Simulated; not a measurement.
All-electron atom: Mo4+ in [Kr] 4d2 (the NIST ground configuration). All-electron calculation, Dirac Kohn-Sham, exchange-only LDA, spin-unpolarised, spherical densities, finite nucleus; open shells fill j = l - 1/2 first; Fermi nuclear charge, rms radius 4.4091 fm. Program: a radial shooting solver on a logarithmic mesh with Libxc functionals.

Unscreened Slater integrals over Kohn-Sham orbitals (hartree). Large and small components are both included. Empty in this configuration: 4d5/2.

integral,value
"F0(4d3/2,4d3/2)",0.59211
"F2(4d3/2,4d3/2)",0.30199
"F0(4d3/2,4p3/2)",0.65560
"F2(4d3/2,4p3/2)",0.32759
"G1(4d3/2,4p3/2)",0.41124
"G3(4d3/2,4p3/2)",0.25242
"F0(4d3/2,4p1/2)",0.66100
"G1(4d3/2,4p1/2)",0.40804
"F0(4d3/2,4s1/2)",0.67892
"G2(4d3/2,4s1/2)",0.29853
"F0(4d3/2,4d5/2)",0.59011
"F2(4d3/2,4d5/2)",0.30102
"G2(4d3/2,4d5/2)",0.30092
"G4(4d3/2,4d5/2)",0.19855
"F0(4p3/2,4p3/2)",0.74691
"F2(4p3/2,4p3/2)",0.39353
"F0(4p3/2,4p1/2)",0.75529
"G2(4p3/2,4p1/2)",0.39713
"F0(4p3/2,4s1/2)",0.78305
"G1(4p3/2,4s1/2)",0.52998
"F0(4p3/2,4d5/2)",0.65278
"F2(4p3/2,4d5/2)",0.32545
"G1(4p3/2,4d5/2)",0.40771
"G3(4p3/2,4d5/2)",0.25022
"F0(4p1/2,4p1/2)",0.76405
"F0(4p1/2,4s1/2)",0.79301
"G1(4p1/2,4s1/2)",0.54082
"F0(4p1/2,4d5/2)",0.65809
"G3(4p1/2,4d5/2)",0.24775
"F0(4s1/2,4s1/2)",0.82600
"F0(4s1/2,4d5/2)",0.67573
"G2(4s1/2,4d5/2)",0.29493
"F0(4d5/2,4d5/2)",0.58813
"F2(4d5/2,4d5/2)",0.30009
"F4(4d5/2,4d5/2)",0.19801

Timing: the calculation behind this took 0.1 s of wall time on one thread of Arm Neoverse V2. The host was shared with other jobs, which can slow a run.
